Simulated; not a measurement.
Problem. Species: the mendelevium ion Md12+. Configuration: [Hg] 5f7 6p2. Method: scalar-relativistic Kohn-Sham, exchange-only LDA, spin-polarised, spherical densities, point nucleus; open shells are filled with parallel spins first (spin-orbit coupling, left out, can overturn this in heavy ions); computed with a radial shooting solver on a logarithmic mesh with Libxc functionals. Some entries of the table are withheld. Estimate them.

orbital,occ.,eigenvalue (eV),<r^2> (bohr^2),<r> (bohr)
1s up,1,-146803.7,0.0001978,0.01177
1s down,1,-146803.5,0.0001978,0.01177
2s up,1,-28659.61,0.002920,0.04941
2s down,1,-28659.42,0.002920,0.04941
2p up,3,-22908.76,0.002776,0.04752
2p down,3,-22908.53,0.002776,0.04752
3s up,1,-7605.501,0.01878,0.1279
3s down,1,-7603.949,0.01878,0.1279
3p up,3,-6045.048,0.02107,0.1347
3p down,3,-6043.406,0.02107,0.1346
3d up,5,-4896.486,0.01771,0.1231
3d down,5,-4895.124,0.01770,0.1231
4s up,1,-2195.935,0.08498,0.2744
4s down,1,-2194.707,0.08497,0.2744
4p up,3,-1688.784,0.1024,0.3004
4p down,3,-1687.607,0.1024,0.3003
4d up,5,-1251.457,0.1106,0.3102
4d down,5,-1250.154,0.1104,0.3101
4f up,7,-812.2260,0.1038,0.2992
4f down,7,-810.5084,0.1036,0.2990
5s up,1,-672.7481,0.3415,0.5528
5s down,1,-667.7846,0.3396,0.5513
5p up,3,-507.9117,0.4396,0.6263
5p down,3,-501.9055,0.4367,0.6241
5d up,5,-354.6156,0.5708,0.7107
5d down,5,-347.7889,0.5660,0.7076
6s up,1,-255.2356,1.336,1.098
6s down,1,-247.2469,1.342,1.101
5f up,7,-209.1607,(1),0.8682
6p up,2,-204.7342,1.776,1.266
5f down,0,-201.5587,(2),0.8651
6p down,0,-197.2440,1.804,1.276

Solution. 
(1) 5f up <r^2> (bohr^2): 0.8657
(2) 5f down <r^2> (bohr^2): 0.8611

The run behind this took 0.32 s on one thread (processor not recorded).
